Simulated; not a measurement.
Th85+, configuration [He] 2s2 2p1.

Calculated with a radial shooting solver on a logarithmic mesh with Libxc functionals: scalar-relativistic Kohn-Sham, SCAN, spin-polarised, spherical densities, finite nucleus; open shells are filled with parallel spins first (spin-orbit coupling, left out, can overturn this in heavy ions); meta-GGA in the generalised Kohn-Sham scheme; Fermi nuclear charge, rms radius 5.7848 fm.

Energy parts (eV):
part                      energy
total                 -338386.02
kinetic                434420.89
electron-nucleus      -779454.71
Hartree                  9445.42
exchange-correlation    -2797.62

Orbitals (lengths in bohr, moments of r in powers of bohr):
| orbital | occ. | eigenvalue (eV) | <1/r> | <r^2> | <r> |
|---|---|---|---|---|---|
| 1s up | 1 | -121253.4 | 118.2 | 0.0002767 | 0.01406 |
| 1s down | 1 | -121213.6 | 118.2 | 0.0002764 | 0.01405 |
| 2s up | 1 | -30245.60 | 28.84 | 0.003899 | 0.05734 |
| 2s down | 1 | -30175.73 | 28.79 | 0.003906 | 0.05740 |
| 2p up | 1 | -27052.22 | 24.38 | 0.003356 | 0.05250 |

The highest occupied level is 2p up at -27052 eV. Spin moment in Bohr magnetons: 1. For comparison, the ionisation energy in NIST's Atomic Spectra Database is 29970 eV (theoretical). In exact Kohn-Sham theory the highest level is minus the ionisation energy, but local and semilocal functionals leave it too shallow, through self-interaction and a potential that decays too fast; potentials with the right tail come closer. The density falls to 0.001 e/bohr^3 at r = 0.24 bohr. The spin density at the nucleus is -260 e/bohr^3 (1s -1537, 2s 1277). The electron density at the nucleus is 5.57e+06 e/bohr^3 (large components only). Summed over all electrons, <r^2> = 0.01171 bohr^2, which gives a Langevin (diamagnetic) susceptibility term of -0.00928 x 10^-6 cm^3/mol.

Empty levels of this run are not shown, since the potential may be unsettled where no density lies.

Run time: the run behind this took 0.13 s (wall time) on one thread (processor not recorded).
